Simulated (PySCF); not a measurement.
Species: C6H9OS (doublet state).
Z-matrix (Å and degrees, GFN2-xTB geometry), rows numbered from 1:
```
C 
C   1  1.2918
O   2  1.3871  1  128.72
C   3  1.3895  2  116.47  1    -6.31
C   4  1.5213  3  108.76  2   178.11
C   5  1.5251  4  105.57  3   -78.25
C   6  1.5196  5  106.25  4   -51.47
S   7  1.8321  6  106.46  5    36.29
H   1  1.0603  2  144.97  3     1.01
H   2  1.0841  1  123.10  3   178.54
H   4  1.0982  3  110.47  2   -56.11
H   5  1.0895  4  109.72  3    42.60
H   5  1.0910  4  109.42  3   162.62
H   6  1.0902  5  111.81  4  -172.60
H   6  1.0914  5  108.85  4    67.07
H   7  1.0875  6  113.37  5   155.40
H   7  1.0901  6  111.80  5   -80.29
```

The hyperfine couplings belong to this conformer and change with its torsions.

As a line formula: `[H]/[C]=C\O[C@@H]1CCCS1` [radical].

Method: PySCF 2.14.0, UKS B3LYP, pcH-1 on C H O S, non-relativistic, mean-field spin-orbit, GIAO. Geometry: GFN2-xTB, one conformer, isolated molecule. A GFN2-xTB geometry isn't a minimum of the functional, and hyperfine couplings can be far from their values at a DFT geometry. No stability test was run, so a lower SCF solution isn't excluded.

(1) Where do the isotropic ENDOR lines of H10, H9, H17, H13, H14 and H12 fall at 3341.7 mT, to first order?

(2) Which pairs are centred on the nuclear Larmor frequency, and which on half the coupling?

Results:

(1) ν± = |νn ± a/2|, one line for each electron-spin manifold; νn = |g_N| × 7.62259 MHz/T × B.

```csv
nuclei,isotope,g_N,νn (MHz),a_iso (MHz),lower line (MHz),upper line (MHz)
H10,1H,5.5857,142.28,85.97,99.29,185.27
H9,1H,5.5857,142.28,6.60,138.98,145.58
H17,1H,5.5857,142.28,2.33,141.12,143.44
H13,1H,5.5857,142.28,1.88,141.34,143.22
H14,1H,5.5857,142.28,1.33,141.62,142.95
H12,1H,5.5857,142.28,0.55,142.01,142.55
```

(2) Centred on νn, since |a| < 2νn: H10, H9, H17, H13, H14 and H12. No pair has |a| > 2νn.

The run took 1.8 min wall (grids of density and orbitals included) on one thread of an Arm Neoverse V2, shared host with 32 logical CPUs at a one-minute load of 42, and the process peaked at 0.97 GiB of memory.
